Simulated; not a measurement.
Results of a calculation; reference values are marked as such.
B IV, configuration 2s2 (not the ground configuration).

Code: a radial shooting solver on a logarithmic mesh with Libxc functionals. Model: scalar-relativistic Kohn-Sham, r2SCAN, spin-polarised, spherical densities, finite nucleus; meta-GGA in the generalised Kohn-Sham scheme; Fermi nuclear charge, rms radius 2.406 fm.

Energy parts (eV):
| part | energy |
|---|---|
| total | -152.197 |
| kinetic | 151.465 |
| electron-nucleus | -321.227 |
| Hartree | 39.095 |
| exchange-correlation | -21.531 |

Orbitals (lengths in bohr, moments of r in powers of bohr; r(max) is where P^2 peaks):
orbital  occ.  eigenvalue (eV)  r(max)    <r>  <r^4>
2s          2         -60.1140   1.078  1.257  5.686

The highest occupied level is 2s at -60.114 eV. The density falls to 0.001 e/bohr^3 at r = 2.61 bohr.

The run behind this took 0.1 s of wall time on one thread (processor not recorded).
